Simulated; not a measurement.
Reactions of CH$_{8}$B$_{2}$InN, SMILES `CB[BH][InH][NH2]`.

Isolated molecules relaxed with PBE0-D4/def2-TZVP; ΔE leaves out vibrations. CCSD(T)/CBS is the MP2 limit (def2-TZVPP, def2-QZVPP) plus CCSD(T) − MP2 in def2-TZVPP, frozen cores. This one scheme is used for every species. Functionals use def2-TZVPP. B3LYP here is the variant with VWN-RPA as its local correlation; programs differ in this. def2 core potentials past Kr. For In outer-core shells are correlated without core-valence functions, which leaves a few kJ/mol of doubt a bond. One conformer a species, not always the lowest. Close contacts that the SMILES don't draw, and that count in the energies: H···B 1.32 Å in `CB[BH][AlH][NH2]`.

```tsv
reaction	CCSD/CBS(def2) (eV)	B3LYP-D4 (eV)	ωB97X-V (eV)	r2SCAN-D4 (eV)	CCSD(T)/CBS(def2) (eV)
`CB[BH][InH][NH2]` + `C#CO` → `C#CBBC` + `[NH2][InH][OH]`	-1.81	-1.68	-1.69	-1.66	-1.81
`CB[BH][InH][NH2]` + HCl → `[NH2][InH][Cl]` + `BBC`	-1.16	-1.13	-1.21	-1.10	-1.11
`CB[BH][InH][NH2]` + `COCN` → `N[CH2][InH][NH2]` + `CBBOC`	-1.20	-1.19	-1.15	-1.11	-1.20
`CB[BH][InH][NH2]` + `C#C` → `C#CBBC` + `[NH2][InH2]`	-0.38	-0.48	-0.49	-0.47	-0.36
`CB[BH][InH][NH2]` + `[NH2][AlH][OH]` → `[NH2][InH][OH]` + `CB[BH][AlH][NH2]`	0.93	1.01	0.90	0.76	0.79
```

Largest T1 diagnostic: 0.016, for `[NH2][InH][OH]`.

Wall-clock times of runs on species here (2 to 13 atoms): PBE0-D4/def2-TZVPP single point (14 runs), 0.2 to 7.5 s each; PBE0-D4/def2-TZVP vibrational analysis (12 runs), 1.5 s to 7.4 min each. They ran on 2 to 4 threads of various AMD EPYC, Arm Neoverse and Intel Xeon processors (where recorded). Some hosts were shared with other jobs. The program was a development build.
